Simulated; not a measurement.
C₈H₁₇CuOS⁻, that is Cu(THT)(OtBu) with one electron more. Total charge -1; doublet. Geometry PBE-D4/def2-SVP, that of the neutral singlet; atoms count from 1.

```xyz
28

Cu    0.011    0.001    0.361
S     1.638   -0.005    1.784
C     3.004    0.885    0.844
C     4.012   -0.186    0.406
C     3.254   -1.509    0.231
C     2.409   -1.676    1.489
H     3.439    1.647    1.518
H     2.520    1.396   -0.008
H     4.530    0.125   -0.524
H     4.790   -0.310    1.188
H     2.586   -1.458   -0.656
H     3.942   -2.368    0.090
H     1.588   -2.411    1.400
H     3.026   -1.923    2.377
O    -1.219   -0.067   -0.948
C    -2.527    0.419   -0.781
C    -2.503    1.936   -0.495
C    -3.277    0.151   -2.102
C    -3.235   -0.315    0.377
H    -3.519    2.379   -0.417
H    -1.966    2.125    0.460
H    -1.950    2.458   -1.303
H    -2.753    0.659   -2.937
H    -4.327    0.508   -2.071
H    -3.277   -0.936   -2.316
H    -2.695   -0.115    1.329
H    -3.208   -1.409    0.196
H    -4.293   -0.002    0.506
```

Single mean-field runs in def2-TZVP are fitted with def2-universal-jkfit. The highest occupied level of the charge -1 doublet lies above zero (up to 2.47 eV). By energy differences it is unbound by 0.90 eV (vertical, against the charge 0 singlet, at PBE0-D4/def2-TZVP) and held by the finite basis.

Q: Estimate the Mulliken populations from the PBE0/def2-TZVP orbitals of the program.

A: 
| atom | charge (e) | spin (α − β) | d electrons |
| --- | --- | --- | --- |
| Cu1 | -0.05 | 0.11 | 9.82 |
| S2 | -0.43 | 0.58 | – |
| C3 | -0.16 | 0.08 | – |
| C4 | -0.15 | -0.03 | – |
| C5 | -0.20 | 0.05 | – |
| C6 | 0.23 | -0.28 | – |
| H7 | 0.07 | 0.02 | – |
| H8 | 0.09 | 0.02 | – |
| H9 | 0.05 | 0.03 | – |
| H10 | 0.03 | 0.04 | – |
| H11 | 0.07 | 0.04 | – |
| H12 | 0.06 | 0.01 | – |
| H13 | -0.05 | 0.17 | – |
| H14 | -0.07 | 0.15 | – |
| O15 | -0.55 | 0.00 | – |
| C16 | 0.36 | 0.00 | – |
| C17 | -0.35 | 0.00 | – |
| C18 | -0.35 | 0.00 | – |
| C19 | -0.34 | -0.01 | – |
| H20 | 0.06 | 0.00 | – |
| H21 | 0.09 | 0.02 | – |
| H22 | 0.09 | 0.00 | – |
| H23 | 0.09 | 0.00 | – |
| H24 | 0.07 | 0.00 | – |
| H25 | 0.09 | 0.00 | – |
| H26 | 0.10 | 0.01 | – |
| H27 | 0.09 | 0.00 | – |
| H28 | 0.06 | 0.00 | – |
Mulliken values depend strongly on the basis.

Q: Where does the spin sit?

A: Summed by element: Cu 0.11, S 0.58, C -0.19, H 0.50, O 0.00, of 1 unpaired in all. Largest on single atoms: S2 0.58, C6 -0.28, H13 0.17.

Q: And the Mayer bond orders between heavy atoms (over 0.3)?

A: Cu1–S2 0.95 (2.16 Å); Cu1–O15 0.81 (1.80 Å); S2–C3 0.72 (1.88 Å); C3–C4 0.94 (1.53 Å); C4–C5 0.99 (1.53 Å); C5–C6 0.97 (1.52 Å); O15–C16 1.08 (1.40 Å); C16–C17 0.94 (1.54 Å); C16–C18 0.93 (1.54 Å); C16–C19 0.95 (1.54 Å).
